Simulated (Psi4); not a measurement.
C$_{6}$H$_{11}$O$_{2}$ (SMILES [CH2]CCCOC(C)=O), doublet, at a GFN2-xTB geometry.

Here is a job for Psi4.
```
memory 2 GB

molecule {
0 2
C    -3.85807020    0.95967222   -0.37650342
C    -2.72379607    0.02789644   -0.49555616
C    -1.39761999    0.64685582   -0.06119054
C    -0.25058292   -0.34322575   -0.19481689
O     0.95414043    0.29651878    0.22769156
C     2.05926239   -0.45553238    0.23387704
C     3.24508912    0.32972990    0.72954954
O     2.08017313   -1.60963750   -0.10279019
H    -4.84320800    0.64269278   -0.65596761
H    -3.71897749    1.95634279   -0.01046028
H    -2.63802306   -0.32814218   -1.53343044
H    -2.91680053   -0.87654340    0.10142949
H    -1.46450970    0.97202389    0.97819619
H    -1.18084832    1.52369226   -0.67324169
H    -0.12987024   -0.67491334   -1.23287639
H    -0.41651639   -1.23223889    0.42498240
H     3.09795120    1.38880713    0.54418736
H     3.34243878    0.16887191    1.80158139
H     4.14816110   -0.02802071    0.24423123
}

set {
  basis 6-31g
  reference uhf
  freeze_core true
}

energy('mp2')
print_variables()
```

**Question.** Estimate the total energy that Psi4 with MP2/6-31G returns for this input.

**Answer.** -383.8952 Eh

**Question.** Give the number of basis functions at the level MP2/6-31G.

**Answer.** 94

**Question.** Estimate the MP2 correlation energy that MP2/6-31G returns for this input.

**Answer.** -0.7599 Eh

**Question.** Predict the SCF-reference <S^2> from MP2/6-31G.

**Answer.** 0.763

**Question.** What nuclear repulsion energy does MP2/6-31G give?

**Answer.** 368.1260 Eh

These values belong to the state on which the SCF converged, which isn't shown to be the lowest.
